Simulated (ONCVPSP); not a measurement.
## francium (Fr) ONCV: all-electron and pseudo phase curves

- Element: francium
- Generator: ONCVPSP 4.0.1
- Type: optimised norm-conserving Vanderbilt (ONCV)
- Functional: PBE
- Relativity: fully relativistic
- Frozen core: [Xe] 4f14 5d10
- Valence charge: 9
- Reference configuration: 6s2 6p6 7s0.5 (charge +0.5)
- Partial waves: 6s+7s: rc 3.20 bohr, ncon 5, nbas 9, qcut 4.6 1/bohr, 2 projectors; 6p: rc 3.65 bohr, ncon 3, nbas 8, qcut 4 1/bohr, 2 projectors, debl 3.1 Ha; d scattering state at 0.09 Ha: rc 3.20 bohr, ncon 3, nbas 8, qcut 3.3 1/bohr, local
- Local potential: the d channel
- Core correction: Teter function fitted to the true core (icmod 2), fcfact 0.65

Open shells are filled in proportion to 2j + 1.

In the d channel the program set the typed energies aside and used 0.050 Ha (j = l + 1/2; the other j can differ).

The phase is arctan(r·R′/R) of the radial function R(r), unwrapped; energies in Ha, scanned from -3 to 5 Ha. A pole is an energy at which the radial function vanishes at the test radius. The pseudo phase is shifted by a multiple of π to meet the all-electron one at the reference energy, and phase errors are pseudo minus all-electron; the curves can meet again beyond the range given. Levels narrower than the energy grid can be missing from the lists of poles. n/a: not evaluated, since a narrow level or a reset projector energy made the automatic matching unsafe.

Problem. For each channel, where are the poles, and over which energies does the pseudopotential scatter like the atom?

Solution.

```csv
channel,radius (bohr),reference energy (Ha),"poles, all-electron","poles, pseudo",unbroken range about the reference energy with phases within 0.05 rad,phase error 1 Ha above the reference energy (rad)
s,3.25,-0.15,"-1.07, 1.38","-1.07, 1.33, 4.60",below 2.2,-0.004
p3/2,3.70,-0.49,"-0.40, 1.43, 4.26","-0.40, 1.38, 3.95",below 0.1,-0.088
p1/2,3.70,-0.66,"-0.61, 1.16, 3.88","-0.61, 1.14, 3.76",below 0.0,-0.038
d5/2,3.25,0.05,"-2.12, 0.64, 3.38","0.59, 2.88",-0.1 to 1.0,-0.064
d3/2,3.25,0.05,"0.58, 3.29","0.59, 2.88",n/a,n/a
```

Phases in the p1/2 channel:

```tsv
E (Ha)	all-electron	pseudo
-2.98	1.439	1.439
-2.54	1.424	1.424
-2.10	1.404	1.404
-1.66	1.372	1.372
-1.22	1.308	1.307
-0.78	0.744	0.740
-0.34	-1.882	-1.887
0.10	-3.029	-3.124
0.54	-4.468	-4.485
0.98	-4.667	-4.674
1.42	-4.770	-4.776
1.86	-4.920	-4.928
2.30	-6.337	-6.358
2.74	-7.646	-7.647
3.18	-7.774	-7.777
3.62	-7.830	-7.838
4.06	-7.871	-7.891
4.50	-7.916	-7.988
4.94	-8.000	-9.904
```

Cost: the ONCVPSP run behind this took 9.1 s of wall time on one thread (processor not recorded).
